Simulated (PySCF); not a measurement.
C3H2F3, charge +1, singlet, at a GFN2-xTB geometry (a state made from the parent by changing its charge); CASSCF(4,3)/STO-3G (PySCF).

This input is right and runs as meant.

Input for PySCF:
```python
from pyscf import gto, scf, mcscf
import numpy

mol = gto.Mole()
mol.atom = '''
    C    -2.169091   -0.562998    0.411449
    C    -0.965196   -0.401904    0.165573
    C     0.438046    0.048542   -0.090629
    F     0.836936   -0.186381   -1.315296
    F     1.296310   -0.428246    0.775493
    F     0.293094    1.375722    0.094749
    H    -2.709544   -1.526049    0.418787
    H    -2.950075    0.174363    0.668341
'''
mol.basis = 'sto-3g'
mol.charge = 1
mol.spin = 0
mol.verbose = 3
mol.build()

mf = scf.RHF(mol)
mf.kernel()
mc = mcscf.CASSCF(mf, 3, 4)
mc.fix_spin_(ss=0.0)
mc.kernel()
occ = numpy.linalg.eigvalsh(mc.fcisolver.make_rdm1(mc.ci, mc.ncas, mc.nelecas))[::-1]
ss = mc.fcisolver.spin_square(mc.ci, mc.ncas, mc.nelecas)[0]
print('natural occupations', occ.round(4), ' <S^2>', round(ss, 4))
```

It converges to -407.12570 Eh.

Edit:
```diff
 mf.kernel()
-mc = mcscf.CASSCF(mf, 3, 4)
+mc = mcscf.CASSCF(mf, 4, 3)
 mc.fix_spin_(ss=0.0)
```

Question: Predict the outcome of the edited job.

Answer: The numbers of orbitals and electrons are swapped; PySCF takes orbitals first. The run stops with an error: `AssertionError`.

Edit:
```diff
 mc.fix_spin_(ss=0.0)
+mc.max_cycle_macro = 1
 mc.kernel()
```

Question: Predict the outcome of the edited job.

Answer: max_cycle_macro is too small. The run doesn't converge: `natural occupations [1.9997 1.992  0.0082]  <S^2> 0.0`.
